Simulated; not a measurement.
Values are calculated unless marked as measured or tabulated.
Mn6+, 19 electrons, occupied as [Ne] 3s2 3p(1/2: 1, 3/2: 4) 3d(3/2: 2, 5/2: 0) (not the ground configuration). Level of theory: Dirac Kohn-Sham, BLYP, spin-unpolarised, spherical densities, finite nucleus; Fermi nuclear charge, rms radius 3.7057 fm (a radial shooting solver on a logarithmic mesh with Libxc functionals).

Normalised radial functions P(r) = r R(r) (large component), r in bohr:

r           3p3/2   3d3/2
0.003205   0.0019  0.0000
0.003613   0.0024  0.0000
0.004042   0.0030  0.0000
0.004557   0.0038  0.0000
0.005097   0.0047  0.0000
0.005747   0.0060  0.0000
0.006428   0.0074  0.0000
0.007247   0.0093  0.0001
0.008106   0.0115  0.0001
0.00914    0.0144  0.0001
0.01022    0.0178  0.0002
0.01153    0.0222  0.0003
0.01289    0.0273  0.0003
0.01454    0.0340  0.0005
0.01626    0.0416  0.0007
0.01833    0.0515  0.0009
0.0205     0.0626  0.0013
0.02312    0.0770  0.0018
0.02607    0.0943  0.0025
0.02916    0.1135  0.0034
0.03287    0.1376  0.0047
0.03677    0.1639  0.0064
0.04146    0.1965  0.0088
0.04637    0.2312  0.0118
0.05228    0.2729  0.0161
0.05848    0.3160  0.0215
0.06593    0.3660  0.0291
0.07375    0.4153  0.0384
0.08315    0.4692  0.0513
0.093      0.5185  0.0668
0.1049     0.5670  0.0879
0.1173     0.6048  0.1128
0.1322     0.6324  0.1459
0.1479     0.6415  0.1839
0.1668     0.6275  0.2329
0.1865     0.5874  0.2873
0.2103     0.5110  0.3551
0.2352     0.4057  0.4271
0.2652     0.2559  0.5129
0.2991     0.0708  0.6058
0.3345    -0.1276  0.6963
0.3771    -0.3571  0.7934
0.4218    -0.5740  0.8797
0.4756    -0.7924  0.9619
0.532     -0.9673  1.0237
0.5998    -1.1070  1.0674
0.6709    -1.1807  1.0820
0.7564    -1.1921  1.0656
0.8461    -1.1409  1.0196
0.954     -1.0293  0.9396
1.067     -0.8865  0.8409
1.203     -0.7116  0.7167
1.346     -0.5464  0.5922
1.517     -0.3845  0.4593
1.697     -0.2585  0.3443
1.913     -0.1557  0.2378
2.14      -0.0893  0.1579
2.413     -0.0444  0.0938
2.699     -0.0207  0.0527
3.043     -0.0080  0.0255

3p3/2: eigenvalue -156.85 eV, 1 radial node at r = 0.312 bohr, <r> = 0.834 bohr, 90 % of the charge inside 1.26 bohr. 3d3/2: eigenvalue -106.64 eV, 0 radial nodes, <r> = 0.859 bohr, 90 % of the charge inside 1.37 bohr.

Timing: the run behind this took 0.05 s on one thread (processor not recorded).
